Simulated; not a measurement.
C2H6Cl2GeSe2, SMILES `C[Se][Ge]([Cl])([Cl])[Se]C`. Charge 0, multiplicity 1. Geometry: relaxed with PBE0-D4/def2-TZVP. It is one conformer, not always the lowest.

```xyz
13

C    -2.901   -0.428   -1.213
Se   -1.237   -1.364   -1.640
Ge    0.083   -0.177   -0.145
Cl   -0.040    1.946   -0.537
Cl   -0.716   -0.324    1.859
Se    2.289   -0.894   -0.203
C     2.933    0.358    1.156
H    -3.661   -0.877   -1.850
H    -2.801    0.631   -1.441
H    -3.155   -0.581   -0.166
H     2.783    1.381    0.819
H     3.997    0.152    1.261
H     2.424    0.177    2.099
```

Question: What is the dipole moment at PBE/def2-TZVPP? (Estimate.)

Answer: Computed: 0.03 D, zero by symmetry or nearly so.

Question: Give the Mulliken charges with PBE, B3LYP, r2SCAN in def2-TZVPP. (An estimate is asked.)

Answer: the program gave:
```json
{"atom": "C1", "PBE": "-0.35", "B3LYP": "-0.37", "r2SCAN": "-0.25"}
{"atom": "Se2", "PBE": "-0.10", "B3LYP": "-0.09", "r2SCAN": "-0.12"}
{"atom": "Ge3", "PBE": "0.59", "B3LYP": "0.65", "r2SCAN": "0.65"}
{"atom": "Cl4", "PBE": "-0.27", "B3LYP": "-0.29", "r2SCAN": "-0.30"}
{"atom": "Cl5", "PBE": "-0.27", "B3LYP": "-0.29", "r2SCAN": "-0.30"}
{"atom": "Se6", "PBE": "-0.10", "B3LYP": "-0.09", "r2SCAN": "-0.12"}
{"atom": "C7", "PBE": "-0.35", "B3LYP": "-0.37", "r2SCAN": "-0.25"}
{"atom": "H8", "PBE": "0.14", "B3LYP": "0.14", "r2SCAN": "0.10"}
{"atom": "H9", "PBE": "0.14", "B3LYP": "0.15", "r2SCAN": "0.12"}
{"atom": "H10", "PBE": "0.14", "B3LYP": "0.15", "r2SCAN": "0.12"}
{"atom": "H11", "PBE": "0.14", "B3LYP": "0.15", "r2SCAN": "0.12"}
{"atom": "H12", "PBE": "0.14", "B3LYP": "0.14", "r2SCAN": "0.10"}
{"atom": "H13", "PBE": "0.14", "B3LYP": "0.15", "r2SCAN": "0.12"}
```

B3LYP here is the variant with VWN-RPA as its local correlation; programs differ in this.

Wall-clock times of runs on this molecule (13 atoms): PBE0-D4/def2-TZVPP single point, 4.8 s; PBE0-D4/def2-TZVP relaxation, 24 s; PBE0-D4/def2-TZVP vibrational analysis, 3.4 min. They ran on one NVIDIA H100 GPU, with 4 threads of AMD EPYC 7R13. The hosts and some GPUs were shared with other jobs. The program was a development build.
